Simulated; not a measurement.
All-electron atom: Lr23+ in [Xe] 4f14 5d10 5f1 6s1. Calculated with a radial shooting solver on a logarithmic mesh with Libxc functionals: scalar-relativistic Kohn-Sham, SCAN, spin-polarised, spherical densities, finite nucleus; open shells are filled with parallel spins first (spin-orbit coupling, left out, can overturn this in heavy ions); meta-GGA in the generalised Kohn-Sham scheme; Fermi nuclear charge, rms radius 5.95 fm (estimated from 0.836 A^(1/3) + 0.57 fm).

X-ray form factor f0, the Fourier transform of the density (f0(0) = 80):

sin(theta)/lambda (1/angstrom)  f0 (electrons)
0.05                                    79.768
0.1                                     79.079
0.15                                    77.958
0.2                                     76.443
0.25                                    74.586
0.3                                     72.444
0.4                                     67.560
0.5                                     62.291
0.6                                     57.060
0.8                                     47.773
1                                       40.594
1.25                                    34.013
1.5                                     28.973
2                                       21.299

Timing: the run behind this took 0.31 s of wall time on one thread (processor not recorded).
